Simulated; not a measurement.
`O=[CH][GeH2][Cl]` + `S[SiH2]Cl` → `Cl[SiH2][S][GeH2][Cl]` + `C=O`  (ligand exchange at a Ge–C bond)

Computed with an electronic-structure code on PBE0-D4/def2-TZVP structures; ΔE is electronic, products minus reactants. CBS: MP2 limit from def2 TZ/QZ plus the TZ coupled-cluster correction, frozen cores. This one scheme is used for every species. Functionals use def2-TZVPP. For Ge outer-core shells are correlated without core-valence functions, which leaves a few kJ/mol of doubt a bond. Scalar relativity is left out up to krypton. One conformer a species, not always the lowest.

| species | PBE0 energy (Eh) |
| --- | --- |
| `O=[CH][GeH2][Cl]` | -2651.86849 |
| `S[SiH2]Cl` | -1149.38824 |
| `Cl[SiH2][S][GeH2][Cl]` | -3686.86415 |
| `C=O` | -114.41933 |

Work out ΔE.

ΔE = (-3686.86415) + (-114.41933) − (-2651.86849) − (-1149.38824) = -0.02675 Eh = -0.73 eV. CCSD(T)/CBS gives -0.82 eV.

Largest T1 diagnostic among the species: 0.015.

The D4 term adds −0.14 eV with B3LYP and −0.08 eV with PBE0; it sums over pairs of atoms, weighted by their polarisabilities, and B3LYP, whose exchange is more repulsive, gets the larger term. From PBE to PBE0 (25 % exact exchange), in def2-TZVPP and without D4, ΔE moves by −0.08 eV.

B3LYP here is the variant with VWN-RPA as its local correlation; programs differ in this.

Wall-clock times of runs on species here (4 to 9 atoms): PBE0-D4/def2-TZVPP single point (4 runs), 0.35 to 15 s each on 2 threads, plus one NVIDIA H100 GPU for one of the runs; PBE0-D4/def2-TZVP vibrational analysis (3 runs), 4 s to 2.1 min each on 2 threads. They ran on AMD EPYC 7R13 or Arm Neoverse V2 (where recorded). Some hosts and some GPUs were shared, so the times are rough. The program was a development build.
